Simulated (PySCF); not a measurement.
AlCl3 (SMILES [Cl][Al]([Cl])[Cl]), singlet, geometry from GFN2-xTB (such geometries of metal compounds can be far from the true shape).

Here is a job for PySCF.
```python
from pyscf import gto, scf, dft

mol = gto.M(
    atom='''
Al    0.00007163   -0.00003268   -0.01168397
Cl    0.01172470    2.02980854   -0.00262734
Cl    1.75194248   -1.02503148    0.01658624
Cl   -1.76372195   -1.00475207   -0.00502410
''',
    basis='sto-3g',
    verbose=4,
    symmetry=True,
)

mf = dft.RKS(mol)
mf.xc = 'pbe0'
mf.kernel()
mf.analyze()
```

Give the number of basis functions at the level PBE0/STO-3G (PySCF).

36

Give the HOMO energy at the level PBE0/STO-3G.

-7.56 eV

What is the computed HOMO-LUMO gap (PBE0/STO-3G)?

9.52 eV

Predict the nuclear repulsion energy from PBE0/STO-3G.

303.3348 Eh
